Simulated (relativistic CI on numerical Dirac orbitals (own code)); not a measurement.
Pa XXIV: sensitivity of the levels to the model

Base calculation: Dirac-Coulomb-Breit CI, orbitals from a KLI potential per configuration, model QED (radiative potential, 1s self-energy scaled to tabulated hydrogen-like ionisation energies), unscaled Slater integrals.

Configurations in the expansion (outside the closed core [Kr] 4d10): 4f14 5s2 5p6, 4f14 5s2 5p5 5d, 4f14 5s 5p6 5d, 4f14 5s2 5p5 5f, 4f14 5s 5p6 5f, 4f14 5s2 5p5 5g, 4f14 5s2 5p5 6s, 4f14 5s 5p6 5g, 4f14 5s2 5p5 6p, 4f13 5s2 5p6 5d, 4f14 5s2 5p5 6d, 4f14 5s 5p6 6s, 4f14 5s 5p6 6p, 4f14 5s2 5p5 7s, 4f14 5s2 5p5 6f, 4f14 5s2 5p5 7p, 4f14 5p6 5d2, 4f14 5p5 5d3, 4f14 5p5 5d2 5f, 4f14 5p5 5d2 5g, 4f14 5p5 5d2 6s, 4f14 5p6 5f2, 4f14 5p5 5d 5f2, 4f14 5p5 5f3, 4f14 5p5 5f2 5g, 4f14 5p5 5f2 6s, 4f14 5p6 5g2, 4f14 5p5 5d 5g2, 4f14 5p5 5f 5g2, 4f14 5p5 5g3, 4f14 5p5 5g2 6s. Double excitations out of closed p, d and f shells are left out; levels of such configurations are missing from the list, as are those of other unlisted configurations, and high levels can miss mixing partners. These lack a partner that the ground configuration has and come out too high: 4f14 5s2 5p5 6p, 4f13 5s2 5p6 5d, 4f14 5s2 5p5 6d, 4f14 5s2 5p5 7s, 4f14 5s2 5p5 6f.

Variants: (1) Breit term removed; (2) non-relativistic limit. Shifts of the energy above 4f14 5s2 5p6 1S_0, in cm⁻¹, for the lowest level and the first level of each name with at least 55 % of one term (blank where a level changes its place among those of its configuration and J or its character, or is not in the variant):

| Level | Base | Δ(1) | Δ(2) |
| --- | --- | --- | --- |
| 4f14 5s2 5p6 1S_0 | 0 | 0 | 0 |
| 4f14 5s2 5p5 5d 3P°_0 | 751090 | +1391 | -33341 |
| 4f14 5s2 5p5 5d 3P°_1 | 772625 | +1603 | -54875 |
| 4f14 5s2 5p5 5d 3F°_3 | 787739 | +1590 | -53542 |
| 4f14 5s2 5p5 5d 3F°_4 | 852737 | +3097 | -118540 |
| 4f14 5s2 5p5 5d 3D°_3 | 891662 | +3027 | -118281 |
| 4f14 5s2 5p5 5d 3F°_2 | 1260857 | +6698 |  |
| 4f14 5s2 5p5 6s 3P°_2 | 1853614 | +2063 | +199232 |
| 4f14 5s2 5p5 5f 3G_4 | 1862936 | +4518 | -125074 |
| 4f14 5s2 5p5 6s 1P°_1 | 1863844 | +2127 |  |
| 4f14 5s2 5p5 5f 3G_5 | 1868965 | +5157 | -131104 |
| 4f14 5s2 5p5 5f 3F_4 | 1899649 | +5091 |  |
| 4f14 5s 5p6 5d 3D_3 | 1953846 | +4577 | -729183 |
| 4f14 5s2 5p5 6p 1P_1 | 2281386 | +2406 |  |

At this charge energies of transitions that change n are usually good to better than 1 %, and those within a shell (Δn = 0) to a few per cent.

Ionisation energy from the two ground configurations alone: base 673.751 eV; Breit term removed 674.37 eV. The NIST ASD value (theoretical) is 690 eV. The gap of more than 2 % comes from missing correlation, or from a tabulated value that is itself an estimate.

LS names give the leading component of a level, which can be under half, so a name can repeat, a term be missing and a line seem to break the LS rules.

Cost: 3 timed runs behind this needed 7.9 to 12 s of wall time each, on one thread of Arm Neoverse N1. The hosts were shared, so the times are rough.
